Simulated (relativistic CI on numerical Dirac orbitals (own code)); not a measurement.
Rf⁹⁵⁺: sensitivity of the levels to the model

Base calculation: Dirac-Coulomb-Breit CI, orbitals from a KLI potential per configuration, model QED (radiative potential, 1s self-energy scaled to tabulated hydrogen-like ionisation energies), unscaled Slater integrals.

CI space (outside the closed core 1s2): 2s2 2p5, 2s 2p6, 2s2 2p4 3s, 2s2 2p4 3p, 2s2 2p4 3d, 2p6 3s, 2p6 3p, 2s 2p5 3s, 2p6 3d, 2s 2p5 3p, 2s2 2p4 4s, 2s 2p5 3d, 2s2 2p4 4p, 2s2 2p4 4d, 2s2 2p4 4f, 2s2 2p3 3s2. Levels of other configurations are missing.

Variants: (1) valence Slater integrals scaled by 0.9; (2) Breit term removed. Shifts of the energy above 2s2 2p5 2P°_3/2, in eV, for the lowest level and the first level of each name with at least 55 % of one term (blank where a level changes its place among those of its configuration and J or its character, or is not in the variant):

```csv
Level,Base,Δ(1),Δ(2)
2s2 2p5 2P°_3/2,0.0,0.0,0.0
2s2 2p5 2P°_1/2,7335.4,+0.4,+77.8
2s 2p6 2S_1/2,8173.9,+0.3,+11.7
2s2 2p4 3s 4P_5/2,16330.9,+1.7,+48.4
2s2 2p4 3s 2P_3/2,16349.6,0.0,+46.8
2s2 2p4 3s 2S_1/2,16443.1,-6.7,+21.3
2s2 2p4 3p 2P°_1/2,16676.4,-4.7,+4.3
2s2 2p4 3p 4D°_7/2,18672.4,+1.8,+55.2
2s2 2p4 3d 2D_3/2,19005.6,-6.6,+28.5
2s2 2p4 3d 4F_9/2,19317.3,+2.3,+67.4
2s2 2p4 3d 2P_1/2,19341.3,+0.7,+59.4
2s2 2p4 3s 4P_3/2,23706.9,+3.7,+116.0
2s2 2p4 3s 2D_5/2,23720.9,-0.3,+141.5
2s2 2p4 3s 2P_1/2,23722.4,+2.0,+117.1
2s2 2p4 3s 2D_3/2,23734.2,-1.2,+137.1
2s2 2p4 4s 4P_5/2,24301.1,+1.2,+61.0
2s2 2p4 4s 2P_3/2,24307.1,+0.7,+60.2
2s2 2p4 4s 2S_1/2,24409.7,-6.9,+33.9
2s 2p5 3s 4P°_5/2,24425.0,+6.7,+68.5
2s 2p5 3s 2P°_3/2,24476.3,+2.1,+64.1
2s2 2p4 4p 2P°_1/2,24503.5,-6.2,+27.7
2s 2p5 3s 2P°_1/2,24584.5,-7.5,+54.7
```

At this charge energies of transitions that change n are usually good to better than 1 %, and those within a shell (Δn = 0) to a few per cent.

Ionisation energy from the two ground configurations alone: base 33552.5 eV; Breit term removed 33623.3 eV. The NIST ASD value (theoretical) is 33600 eV.

LS names give the leading component of a level, which can be under half, so a name can repeat, a term be missing and a line seem to break the LS rules.

Time and hardware: 3 timed runs behind this needed 0.2 to 0.44 s of wall time each, on one thread (processor not recorded).
